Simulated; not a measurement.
Reaction (redistribution): `[F][Zn][CH2]BCl` + `[SiH3]CS` → `SCBCl` + `[F][Zn][CH2][SiH3]`

Calculated with an electronic-structure code (gas phase, PBE0-D4/def2-TZVP geometries, no zero-point term in ΔE). CBS: MP2 limit from def2 TZ/QZ plus the TZ coupled-cluster correction, frozen cores. DFT in def2-TZVPP. B3LYP here is the variant with VWN-RPA as its local correlation; programs differ in this. Scalar relativity is left out up to krypton. Each species was taken in one conformer, which may not be the lowest.

| level | ΔE (kJ/mol) | difference from CCSD(T)/CBS |
| --- | --- | --- |
| PBE-D4 | 26.1 | 1.8 |
| r2SCAN-D4 | 25.3 | 1.0 |
| PBE0-D4 | 25.5 | 1.2 |
| B3LYP-D4 | 25.1 | 0.8 |
| ωB97X-V | 21.9 | -2.4 |
| ωB97M-V | 23.5 | -0.8 |
| B2PLYP | 23.8 | -0.5 |
| PBE | 24.7 | 0.4 |
| r2SCAN | 25.1 | 0.8 |
| PBE0 | 24.4 | 0.1 |
| B3LYP | 22.7 | -1.6 |
| HF/def2-TZVPP | 20.2 | -4.1 |
| MP2/def2-TZVPP | 26.2 | 1.9 |
| SCS-MP2/def2-TZVPP | 24.5 | 0.2 |
| CCSD/def2-TZVPP | 23.5 | -0.8 |
| CCSD(T)/def2-TZVPP | 24.9 | 0.6 |
| HF/def2-QZVPP | 20.4 | -3.9 |
| MP2/def2-QZVPP | 25.9 | 1.6 |
| SCS-MP2/def2-QZVPP | 24.2 | -0.1 |
| HF/CBS(def2) | 20.4 | -3.9 |
| MP2/CBS(def2) | 25.6 | 1.3 |
| CCSD/CBS(def2) | 22.8 | -1.5 |
| CCSD(T)/CBS | 24.3 | 0 |

Largest T1 diagnostic among the species: 0.015.

In def2-TZVPP, CCSD(T) changes the Hartree–Fock value by +4.7 kJ/mol (the triples alone add +1.4 kJ/mol) and MP2 changes it by +6.0 kJ/mol.

CCSD(T)/CBS has its own doubt, a few kJ/mol, so smaller differences from it don't rank the levels.

Wall times of runs on species here (8 to 9 atoms): PBE-D4/def2-TZVPP single point (4 runs), 2 to 4.5 s each on 2 to 4 threads; r2SCAN-D4/def2-TZVPP single point (4 runs), 3.8 to 6.5 s each on 2 to 4 threads; MP2/def2-QZVPP single point (2 runs), 20 to 30 s each on 2 threads; PBE0-D4/def2-TZVP vibrational analysis (2 runs), 99 s to 2.8 min each on 2 threads. They ran on various Arm Neoverse and Intel Xeon processors. The hosts were shared, and the program was a development build.
